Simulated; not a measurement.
Computed with an electronic-structure code on PBE0-D4/def2-TZVP structures; ΔE is electronic, products minus reactants. CCSD(T)/CBS adds triple-zeta CCSD(T) − MP2 to the extrapolated MP2 energy (def2 sets, frozen cores). This one scheme is used for every species. Functionals use def2-TZVPP. For Ga outer-core shells are correlated without core-valence functions, which leaves a few kJ/mol of doubt a bond. Scalar relativity is left out up to krypton.

Reaction (ligand exchange at a Ga–C bond): `[CH3][Ga]([SiH3])[Cl]` + HCl → `[SiH3][Ga]([Cl])[Cl]` + CH₄

`[CH3][Ga]([SiH3])[Cl]`:

Cartesian coordinates in Å:
```
C -1.283 -0.331 1.490
Ga -0.560 -0.129 -0.320
Si 1.658 0.414 -1.089
Cl -2.004 -0.449 -1.907
H -1.169 0.604 2.045
H -0.731 -1.103 2.032
H -2.338 -0.601 1.456
H 1.729 0.458 -2.572
H 2.627 -0.600 -0.588
H 2.069 1.739 -0.546
```

HCl:

Cartesian coordinates in Å:
```
Cl -0.100 0.291 0.561
H 0.100 -0.291 -0.561
```

`[SiH3][Ga]([Cl])[Cl]`:

```xyz
7

Si    0.220   -0.875    0.723
Ga   -0.237    0.952   -0.756
Cl   -0.125    0.759   -2.887
Cl   -0.795    2.916   -0.109
H    -0.762   -1.955    0.448
H     0.107   -0.428    2.132
H     1.593   -1.370    0.449
```

CH₄:

```xyz
5

C     0.000    0.000    0.000
H     0.266   -0.800   -0.691
H    -0.814   -0.332    0.644
H    -0.318    0.876   -0.564
H     0.865    0.255    0.611
```

(1) Is it downhill or uphill in electronic energy at CCSD(T)/CBS, and by how much? (Best estimate.)

(2) What do these levels give: r2SCAN-D4, PBE0, MP2/def2-SVP, HF/def2-TZVPP, MP2/def2-QZVPP, HF/CBS(def2)? (Best estimate.)

Largest T1 diagnostic among the species: 0.012.

Results:

(1) The program gave: Downhill: ΔE = -132.8 kJ/mol.

(2) Computed: r2SCAN-D4 -141.4, PBE0 -137.2, MP2/def2-SVP -148.5, HF/def2-TZVPP -157.2, MP2/def2-QZVPP -135.4, HF/CBS(def2) -156.4 kJ/mol.

In def2-TZVPP, CCSD(T) changes the Hartree–Fock value by +23.9 kJ/mol (the triples alone add +1.1 kJ/mol) and MP2 changes it by +21.3 kJ/mol. At CCSD(T), def2-SVP lies −14.4 kJ/mol from the extrapolated value and def2-TZVPP −0.5 kJ/mol.

Wall-clock times of runs on species here (2 to 10 atoms): PBE0-D4/def2-TZVPP single point (4 runs), 0.2 to 5 s each on 2 to 4 threads; CCSD(T)/def2-SVP single point (4 runs), 0.1 to 6.5 s each on 2 to 4 threads; PBE0-D4/def2-TZVP relaxation (4 runs), 0.65 to 15 s each on 2 to 4 threads, plus one NVIDIA H100 GPU for one of the runs; PBE0-D4/def2-TZVP vibrational analysis (4 runs), 1.5 s to 1.7 min each on 2 to 4 threads, plus one NVIDIA H100 GPU for one of the runs. They ran on AMD EPYC 7R13 or Intel Xeon Platinum 8581C (where recorded). Some hosts and some GPUs were shared, and the program was a development build.
